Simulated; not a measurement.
Mn II, 24 electrons, occupied as [Ar] 3d5 4s1 (the NIST ground configuration).

Method: non-relativistic Kohn-Sham, PBE, spin-polarised, spherical densities, point nucleus; open shells are filled with parallel spins first; computed with a radial shooting solver on a logarithmic mesh with Libxc functionals.

Energy parts (hartree):
part                       energy
total                 -1150.49294
kinetic                1149.59430
electron-nucleus      -2727.20520
Hartree                 478.77035
exchange-correlation    -51.65240

Orbitals (lengths in bohr, moments of r in powers of bohr; <r^-3> diverges for s and p1/2):
| orbital | occ. | eigenvalue (hartree) | <r^2> | <1/r> | <r^4> | <r^-3> |
|---|---|---|---|---|---|---|
| 1s up | 1 | -234.4971 | 0.005083 | 24.52 | 0.00006599 | - |
| 1s down | 1 | -234.4963 | 0.005083 | 24.52 | 0.00006598 | - |
| 2s up | 1 | -27.22026 | 0.09433 | 5.216 | 0.01553 | - |
| 2s down | 1 | -27.14008 | 0.09393 | 5.227 | 0.01539 | - |
| 2p up | 3 | -23.36456 | 0.07592 | 5.165 | 0.01174 | 403.7 |
| 2p down | 3 | -23.30425 | 0.07551 | 5.175 | 0.01159 | 405.3 |
| 3s up | 1 | -3.44958 | 0.8536 | 1.640 | 1.183 | - |
| 3s down | 1 | -3.25437 | 0.8592 | 1.633 | 1.204 | - |
| 3p up | 3 | -2.35100 | 0.9700 | 1.515 | 1.654 | 49.49 |
| 3p down | 3 | -2.15810 | 0.9820 | 1.506 | 1.709 | 48.75 |
| 3d up | 5 | -0.60848 | 1.768 | 1.156 | 8.128 | 4.188 |
| 3d down | 0 | -0.42660 | 1.973 | 1.122 | 10.68 | 3.976 |
| 4s up | 1 | -0.45778 | 8.774 | 0.4698 | 122.7 | - |
| 4p up | 0 | -0.28257 | 13.72 | 0.3731 | 308.5 | 3.105 |

The highest occupied level is 4s up at -12.457 eV. The electron density at the nucleus is 1.057e+04 e/bohr^3. Spin moment in Bohr magnetons: 6. Virial ratio -V/T = 2.00078. For comparison, the ionisation energy in NIST's Atomic Spectra Database is 15.640 eV (measured). In exact Kohn-Sham theory the highest level is minus the ionisation energy, but local and semilocal functionals leave it too shallow, through self-interaction and a potential that decays too fast; potentials with the right tail come closer. The density falls to 0.001 e/bohr^3 at r = 3.90 bohr. The spin density at the nucleus is 4.469 e/bohr^3 (1s 0.028, 2s -1.768, 3s 0.705, 4s 5.504), a Fermi contact field of 234 T. Summed over all electrons, <r^2> = 25.83 bohr^2, which gives a Langevin (diamagnetic) susceptibility term of -20.5 x 10^-6 cm^3/mol.

The run behind this took 0.15 s (wall time) on one thread (processor not recorded).
